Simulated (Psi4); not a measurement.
HF$_{2}$O (SMILES F[OH+]F), charge +1, singlet, at a GFN2-xTB geometry; CCSD/def2-SVP run with Psi4.

Psi4 was given this input:
```
memory 2 GB

molecule mol {
1 1
F 
O  1 1.356497
F  2 1.356497 1 107.440089
H  2 1.032578 3 104.892732 1 111.241755
}

set {
  basis def2-svp
  reference rhf
}

energy('ccsd')
print_variables()
```

It wrote (shortened):

```
   => Loading Basis Set <=

    Name: DEF2-SVP
    Role: ORBITAL
    Keyword: BASIS

         ---------------------------------------------------------
                                   SCF
               by Justin Turney, Rob Parrish, Andy Simmonett
                          and Daniel G. A. Smith
                              RHF Reference
         ---------------------------------------------------------

  ==> Geometry <==

    Molecular point group: c1
    Full point group: C1

    Geometry (in Angstrom), charge = 1, multiplicity = 1:

       Center              X                  Y                   Z               Mass
    ------------   -----------------  -----------------  -----------------  -----------------
         F            0.017043296836     0.440407710012    -1.033222524680    18.998403162730
         O            0.017043296836     0.440407710012     0.323274475320    15.994914619570
         F            0.017043296836    -0.853732290279     0.729828002738    18.998403162730
         H           -0.913052263370     0.801948024390     0.588657549477     1.007825032230

  Running in c1 symmetry.

  Rotational constants: A =      1.84754  B =      0.36507  C =      0.31322 [cm^-1]
  Rotational constants: A =  55387.74735  B =  10944.52415  C =   9390.15654 [MHz]
  Nuclear repulsion =   84.875856594420142

  Charge       = 1
  Multiplicity = 1
  Electrons    = 26
  Nalpha       = 13
  Nbeta        = 13

  ==> Algorithm <==

  SCF Algorithm Type is PK.
  DIIS enabled.
  MOM disabled.
  Fractional occupation disabled.
  Guess Type is SAD.
  Energy threshold   = 1.00e-08
  Density threshold  = 1.00e-08
  Integral threshold = 1.00e-12

  ==> Primary Basis <==

  Basis Set: DEF2-SVP
    Blend: DEF2-SVP
    Number of shells: 21
    Number of basis functions: 47
    Number of Cartesian functions: 50
    Spherical Harmonics?: true
    Max angular momentum: 2

  ==> Integral Setup <==

  Using in-core PK algorithm.
   Calculation information:
      Number of atoms:                   4
      Number of AO shells:              21
      Number of primitives:             41
      Number of atomic orbitals:        50
      Number of basis functions:        47

      Integral cutoff                 1.00e-12
      Number of threads:                 1

  Performing in-core PK
  Using 1273512 doubles for integral storage.
  We computed 26135 shell quartets total.
  Whereas there are 26796 unique shell quartets.

  ==> DiskJK: Disk-Based J/K Matrices <==

[...]
  @RHF Final Energy:  -273.39520219183964
    Total Energy =                       -273.3952021918396440
[...]
    13        -0.597114857004032    3.299e-06    0.015005    0.051437    0.051437    0.187924
    14        -0.597114938119570    1.290e-06    0.015005    0.051438    0.051438    0.187924
    15        -0.597114938982321    5.604e-07    0.015005    0.051438    0.051438    0.187924
    16        -0.597114938638106    2.692e-07    0.015005    0.051438    0.051438    0.187924
    17        -0.597114937800151    9.018e-08    0.015005    0.051438    0.051438    0.187924

    Iterations converged.

    Largest TIA Amplitudes:
             11   1        -0.0391908201
             12   0        -0.0320953757
             10   0        -0.0297081426
             10   2        -0.0193841521
              8   1         0.0138901695
              6   0         0.0102838051
             12   3        -0.0099812349
              8  16        -0.0098726436
              8  21        -0.0097853539
              3   0         0.0082898757

    Largest TIjAb Amplitudes:
      8   8   1   1        -0.0774894025
     11  11   0   0        -0.0391096051
     10  10   1   1        -0.0378134169
      8   8   0   0        -0.0337141290
      8  10   0   1        -0.0324110134
     10   8   1   0        -0.0324110134
      7   8   0   1        -0.0312559498
      8   7   1   0        -0.0312559498
     12  12   1   1        -0.0303840299
      7   7   0   0        -0.0299348789

    SCF energy       (wfn)                    = -273.395202191839644
    Reference energy (file100)                = -273.395202191839644

    Opposite-spin MP2 correlation energy      =   -0.429334928650519
    Same-spin MP2 correlation energy          =   -0.152671454818790
    Singles MP2 correlation energy            =   -0.000000000000000
    MP2 correlation energy                    =   -0.582006383469309
      * MP2 total energy                      = -273.977208575308964

    Opposite-spin CCSD correlation energy     =   -0.464635284900742
    Same-spin CCSD correlation energy         =   -0.132479652899409
    Singles CCSD correlation energy           =    0.000000000000000
    CCSD correlation energy                   =   -0.597114937800151
      * CCSD total energy                     = -273.992317129639787

  Variable Map:
  ----------------------------------------------------------------------------
[...]
  Array Variable Map:
  ----------------------------------------------------------------------------
[...]
[...]
```
